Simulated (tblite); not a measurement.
Torsional barriers computed with GFN2-xTB (tblite), climbing-image nudged elastic band, gas phase; electronic energies of the top image counted from the start geometry. The bands met a force threshold of 0.05 eV/Å; their tops weren't refined or checked by frequencies and can lie a kcal/mol or more above the method's true saddle points. Atom numbers follow the mapped SMILES.

Task: Rank the forward barriers of these bands, lowest first.
A. `[CH3:1][O:2][c:3]1[cH:4][cH:5][cH:6][c:7]([OH:8])[cH:9]1`: C4–C3–O2–C1 from 180° to 0°
B. `[CH2:1]=[C:2]([C:3]#[C:4][CH:5]=[O:6])[CH2:7][Cl:8]`: C3–C2–C7–Cl8 from -71° to 69°
C. `[CH:1]#[C:2][GeH2:3][CH2:4][SiH3:5]`: C2–Ge3–C4–Si5 from 62° to -178°
D. `[CH3:1][C@@H:2]([C:3]#[N:4])[S@:5](=[O:6])[O-:7]` (charge -1): C3–C2–S5–O7 from 161° to -61°

Result: C (1.3 kcal/mol), B (1.8 kcal/mol), D (3.1 kcal/mol), A (5.0 kcal/mol).

```csv
SMILES,ends of the turned bond,barrier (kcal/mol),end above start (kcal/mol),dihedral at top (°),bond at start (Å),bond at top (Å),Eyring rate at 298 K (s⁻¹)
C#[C][GeH2][CH2][SiH3],germanium bonded to 2 C and 2 H / sp3 carbon bound to silicon,1.3,0.2,123,1.968,1.975,7 × 10^11
C=C(C#CC=O)CCl,fully substituted alkene carbon / sp3 C–Cl carbon,1.8,0.0,-3,1.498,1.509,3 × 10^11
C[C@@H](C#N)[S@](=O)[O-],sp3 carbon bound to sulfur / sulfur bonded to C and 2 O,3.1,2.3,-114,2.055,2.058,3 × 10^10
COc1cccc(O)c1,aromatic carbon bearing oxygen / aryl ether oxygen,5.0,0.5,-86,1.361,1.383,1 × 10^9
```

Rates take the electronic barrier for the free energy of activation. GFN2-xTB barriers can miss by several kcal/mol, and conformer orders can be wrong, so the ranking may change at better levels.

Run times: 4 timed runs behind this (inputs of 11 to 17 atoms) took 1.8 to 11 s of wall time each, on one thread of various Arm Neoverse and Intel Xeon processors. The hosts were shared, so the times are rough.
